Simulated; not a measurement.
Reactions of C₄H₈Sn (`C#[C][SnH]([CH3])[CH3]`).

Computed with an electronic-structure code on PBE0-D4/def2-TZVP structures; ΔE is electronic, products minus reactants. CBS: MP2 limit from def2 TZ/QZ plus the TZ coupled-cluster correction, frozen cores. This one scheme is used for every species. DFT in def2-TZVPP. B3LYP here is the variant with VWN-RPA as its local correlation; programs differ in this. def2 core potentials past Kr. For Sn outer-core shells are correlated without core-valence functions, which leaves a few kJ/mol of doubt a bond. Each species was taken in one conformer, which may not be the lowest.

```csv
reaction,CCSD(T)/CBS(def2) (eV)
`C#[C][SnH]([CH3])[CH3]` + `[NH2][SnH2][OH]` → `C#C[O][SnH2][NH2]` + `[CH3][SnH2][CH3]`,?
`C#[C][SnH]([CH3])[CH3]` + `N[SiH2]CCl` → `CC(Cl)[SiH2]N` + `C#[C][SnH2][CH3]`,0.29
`C#[C][SnH]([CH3])[CH3]` + `C=C1C=C1O` → `C=C1C=C1OC` + `C#[C][SnH2][CH3]`,0.81
`C#[C][SnH]([CH3])[CH3]` + H₂S → `C#CS` + `[CH3][SnH2][CH3]`,0.77
```

**Question.** Fill in the missing values. (Estimate.)

**Answer.** Computed: `C#[C][SnH]([CH3])[CH3]` + `[NH2][SnH2][OH]` → `C#C[O][SnH2][NH2]` + `[CH3][SnH2][CH3]`: +0.93 eV.

Largest T1 diagnostic: 0.014, for `C#C[O][SnH2][NH2]`.

Wall-clock times of runs on species here: CCSD(T)/def2-TZVPP single point (11 runs), 0.3 s to 4.7 min each. They ran on 2 to 4 threads of various AMD EPYC, Arm Neoverse and Intel Xeon processors (where recorded), plus one NVIDIA H100 GPU for one of the runs. Some shared hosts and GPUs; development build.
